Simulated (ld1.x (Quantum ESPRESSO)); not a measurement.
**Building the TM potential for astatine (At) (PBE, scalar-relativistic).**

astatine (At), norm-conserving Troullier–Martins (Kleinman–Bylander form), made with ld1.x (Quantum ESPRESSO) 7.5 (PBE, scalar-relativistic). Core [Xe] 4f14 5d10, reference 6s2 6p4 (charge +1). Waves: 6s (bound): rc 1.70 bohr; 6d channel at -0.15 Ry: rc 1.80 bohr; 6p (bound): rc 1.65 bohr. Local part: the p channel. Core correction: none.

Task: Estimate the cutoffs (Ry, on a coarse ladder) from which the occupation-weighted sum of valence levels, in a spherical-Bessel basis at the reference potential, stays within 10 and 1 mRy of its value at 400 Ry.

Result: 45 Ry and 140 Ry.

Task: Does the potential have ghost states?

Result: Ghost states, extra bound levels that the all-electron valence spectrum of the same l lacks: s at -148.7 eV, d at -54.6 eV. A true bound ghost makes a file unfit for plane-wave use.

Task: Which valence shell sets the plane-wave cutoff?

Result: 6p: its level needs 70 Ry to come within 1 mRy, against 40 Ry for 6s.

Task: Tests: 6s2 6p5; 6s2 6p3; 6s2 6p2; 6s1 6p6; 6s2 6p5.3; 6s1 6p5; 6s2 6p4.5. Which has the largest error in its energy relative to the reference configuration, and how large is it?

Result: 6s1 6p6, with +54 meV (all-electron minus pseudo) on +2.38 eV.

Run time: the run behind this took 1.8 s (wall time) on one thread (processor not recorded).
